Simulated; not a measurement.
**What each rung costs, and what it gives**

Saddle point of C2H8BNS, singlet (C₂H₈BNS ([CH3][N]([CH3])[BH][SH]) → C₂H₆BN ([CH3][N]1[BH][CH2]1) + H₂S; bonds formed: B1–C5, S2–H6; bonds broken: B1–S2, C5–H6), PBE0-D4/def2-TZVP structure:

```json
{"atom": "B1", "x (Å)": "0.2530", "y (Å)": "0.7962", "z (Å)": "0.6495"}
{"atom": "S2", "x (Å)": "1.6210", "y (Å)": "-0.7240", "z (Å)": "1.2483"}
{"atom": "N3", "x (Å)": "-0.8507", "y (Å)": "0.3448", "z (Å)": "-0.1321"}
{"atom": "C4", "x (Å)": "-1.4812", "y (Å)": "-0.9380", "z (Å)": "-0.2556"}
{"atom": "C5", "x (Å)": "0.2461", "y (Å)": "0.7446", "z (Å)": "-0.9804"}
{"atom": "H6", "x (Å)": "1.5585", "y (Å)": "0.2042", "z (Å)": "0.0638"}
{"atom": "H7", "x (Å)": "0.3946", "y (Å)": "1.6901", "z (Å)": "1.4213"}
{"atom": "H8", "x (Å)": "2.3936", "y (Å)": "0.1234", "z (Å)": "1.9434"}
{"atom": "H9", "x (Å)": "-2.0798", "y (Å)": "-1.1341", "z (Å)": "0.6362"}
{"atom": "H10", "x (Å)": "-0.7626", "y (Å)": "-1.7648", "z (Å)": "-0.3702"}
{"atom": "H11", "x (Å)": "-2.1479", "y (Å)": "-0.9522", "z (Å)": "-1.1222"}
{"atom": "H12", "x (Å)": "0.7304", "y (Å)": "-0.0540", "z (Å)": "-1.5522"}
{"atom": "H13", "x (Å)": "0.1249", "y (Å)": "1.6638", "z (Å)": "-1.5498"}
```

Barriers are electronic and count from the start structure reached by relaxing down the imaginary mode.

Computed with an electronic-structure code (basis: as named in each row); correlated methods freeze the cores. B3LYP uses VWN-RPA correlation. Extrapolation: Hartree–Fock as exp(−7.88 √X), correlation as X^−2.97.

Times are rough, for one single point on 8 threads of a shared host (Oxide Virtual Turin-like).

The estimate by CCSD(T) at an estimated basis limit (MP2 extrapolated from triple and quadruple zeta, plus CCSD(T) − MP2 in triple zeta) is 3.608 eV.

```
      method       basis  time (s)  barrier (eV)  method less estimate
          HF      STO-3G   under 1         5.456                 1.848
      PBE-D4      STO-3G   under 1         4.022                 0.414
    B3LYP-D4       6-31G         1         4.261                 0.653
       SPW92    def2-SVP         1         2.993                -0.615
      PBE-D4    def2-SVP         1         3.122                -0.486
     PBE0-D4    def2-SVP         1         3.365                -0.244
       SPW92  def2-TZVPP         2         3.012                -0.596
      PBE-D4  def2-TZVPP         2         3.130                -0.478
     BLYP-D4  def2-TZVPP         2         3.400                -0.209
    BHLYP-D4  def2-TZVPP         2         3.858                 0.250
     PBE0-D4  def2-TZVPP         3         3.354                -0.254
    B3LYP-D4  def2-TZVPP         3         3.568                -0.040
     wB97M-V    def2-SVP         3         3.521                -0.087
   r2SCAN-D4  def2-TZVPP         3         3.326                -0.282
  r2SCAN0-D4  def2-TZVPP         3         3.471                -0.137
CAM-B3LYP-D4  def2-TZVPP         3         3.678                 0.070
     CCSD(T)    def2-SVP         4         3.688                 0.080
  RPA on PBE  def2-TZVPP         4         3.591                -0.017
    PBE-QIDH  def2-TZVPP         5         3.525                -0.083
      B2PLYP  def2-TZVPP         5         3.613                 0.005
      B97M-V  def2-TZVPP         5         3.443                -0.165
     wB97X-V  def2-TZVPP         6         3.591                -0.017
     wB97M-V  def2-TZVPP         6         3.542                -0.066
         MP2  def2-QZVPP        18         3.495                -0.113
     CCSD(T)  def2-TZVPP        94         3.626                 0.018
```

All methods are single points on the PBE0-D4 structures.

T1 diagnostic: at most 0.013.

Labels in which every atom is bracketed show which atoms are joined, not bond orders.
